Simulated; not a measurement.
Values are calculated unless marked as measured or tabulated.
Tc2+, 41 electrons, occupied as [Kr] 4d4.5 4f0.5 (fractional occupations, a model configuration).

Level of theory: scalar-relativistic Kohn-Sham, SCAN, spin-polarised, spherical densities, finite nucleus; open shells are filled with parallel spins first (spin-orbit coupling, left out, can overturn this in heavy ions); meta-GGA in the generalised Kohn-Sham scheme; Fermi nuclear charge, rms radius 4.4112 fm (a radial shooting solver on a logarithmic mesh with Libxc functionals).

Energy parts (eV):
total: -116613.203
kinetic: 120415.865
electron-nucleus: -280198.045
Hartree: 46670.220
exchange-correlation: -3501.243

Orbitals (lengths in bohr, moments of r in powers of bohr; r(max) is where P^2 peaks):
orbital  occ.  eigenvalue (eV)      <r^4>   <1/r>   r(max)
1s down     1        -20933.48  6.532e-06   44.70  0.02228
1s up       1        -20933.47  6.532e-06   44.70  0.02228
2s up       1        -3018.168   0.001197   10.10   0.1260
2s down     1        -3017.423   0.001196   10.10   0.1260
2p up       3        -2700.094  0.0008599   9.792   0.1009
2p down     3        -2699.520  0.0008594   9.794   0.1009
3s up       1        -548.2974    0.05969   3.492   0.3716
3s down     1        -547.9925    0.05966   3.490   0.3718
3p up       3        -442.8859    0.06575   3.318   0.3654
3p down     3        -442.5022    0.06563   3.316   0.3656
3d up       5        -273.3040    0.07045   3.082   0.3120
3d down     5        -272.5928    0.07002   3.081   0.3123
4s up       1         -97.5472      2.439   1.278   0.9557
4s down     1         -93.5095      2.375   1.294   0.9460
4p up       3         -68.7161      3.797   1.144    1.028
4p down     3         -64.2751      3.688   1.160    1.016
4d up     4.5         -27.7001      14.40  0.8501    1.247
4f up     0.5          -5.6035       2534  0.1968    5.387

The highest occupied level is 4f up at -5.604 eV. Spin moment in Bohr magnetons: 5. The electron density at the nucleus is 1.022e+05 e/bohr^3 (large components only).

Empty levels of this run are not shown, since the potential may be unsettled where no density lies.

The calculation behind this took 0.18 s of wall time on one thread (processor not recorded).
